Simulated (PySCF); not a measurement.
## How methods differ on the excitation energy of Rn⁺

Rn⁺ [Xe] 4f14 5d10 6s2 6p5 (2P) → Rn⁺ [Xe] 4f14 5d10 6s1 6p5 7s1 (4P), as a difference of total energies. Computed with PySCF 2.14 in aug-cc-pwCVTZ-PP with ECP60MDF, with a scalar-relativistic core potential. Correlated levels: valence: 5s2 5p6 5d10 frozen; valence and next inner shell: nothing frozen outside the core potential. The calculations carry no spin-orbit coupling.

```csv
method,excitation energy (cm⁻¹)
UHF,212200
LDA,207310
PBE,204830
PBE0,208720
r2SCAN,208980
TPSSh,208080
BLYP,204860
B97-3,210150
BHandHLYP,212130
MP2 (valence),224030
SCS-MP2 (valence),227560
MP2 (valence and next inner shell),223160
SCS-MP2 (valence and next inner shell),226360
```

The upper state lies above the first ionisation limit, where it may autoionise and the basis confines it. A Rydberg-like electron needs more diffuse functions than a valence basis has.

The promoted electron is Rydberg-like, and one or two diffuse shells describe it only roughly, which tends to raise the upper state.
